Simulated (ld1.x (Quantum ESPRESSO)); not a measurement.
LDA (PZ) ultrasoft dataset for fermium, scalar-relativistic all-electron reference.

| Property | Result |
| --- | --- |
| Element | fermium (Fm) |
| Generator | ld1.x (Quantum ESPRESSO) 7.5 |
| Type | ultrasoft |
| Functional | LDA (PZ) |
| Relativity | scalar-relativistic |
| Frozen core | [Xe] 4f14 |
| Valence charge | 32 |
| Reference configuration | 5d10 5f12 6s2 6p6 6d0 7s2 7p0 |
| Partial waves | 6s (bound): rcut 1.95, rcutus 2.35 bohr; 7s (bound): rcut 1.95, rcutus 2.35 bohr; 6p (bound): rcut 2.50, rcutus 2.85 bohr; 7p (bound, empty): rcut 2.50, rcutus 2.85 bohr; 5d (bound): rcut 1.00, rcutus 1.05 bohr; 6d (bound, empty): rcut 1.00, rcutus 1.05 bohr; 5f (bound): rcut 1.20, rcutus 1.55 bohr; 5f channel at 0.15 Ry: rcut 1.20, rcutus 1.55 bohr |
| Local potential | all-electron potential smoothed inside 2.10 bohr (lloc = -1) |
| Core correction | none |
| Augmentation charge | PSQ, inside the norm-conserving radii |

All-electron outer shells of the reference configuration (LDA (PZ), scalar-relativistic, ld1.x):

```csv
shell,level (eV),outermost node (bohr),outermost maximum (bohr)
5s,-437.52,0.32,0.54
5p,-282.08,0.36,0.61
5d,-136.50,0.37,0.68
6s,-60.35,0.66,1.14
6p,-25.13,0.76,1.39
5f,-5.13,0.37,0.82
7s,-4.26,1.50,3.14
7p,-0.89,1.99,4.99
6d,-0.67,0.91,2.42
```

What the tests gave:

| Property | Result |
| --- | --- |
| Configuration tests | test run stopped at test 1 of 9 (negative rho) |
| Lowest eigenvalue of the overlap operator | -0.34 (p channel); it is negative, so in a basis up to 400 Ry S is not positive definite and the file is unfit for use |
| Density cutoff estimated by the generator | 461 Ry |

The ghost test of this file was not conclusive. Its overlap operator is not positive definite in a basis up to 400 Ry (lowest eigenvalue p -0.34), so the file is unfit for use: the generalised eigenproblem breaks down once the basis is large enough, and its test numbers describe a broken file.

Generation and tests took about 1.6 s on one core of a shared server CPU.
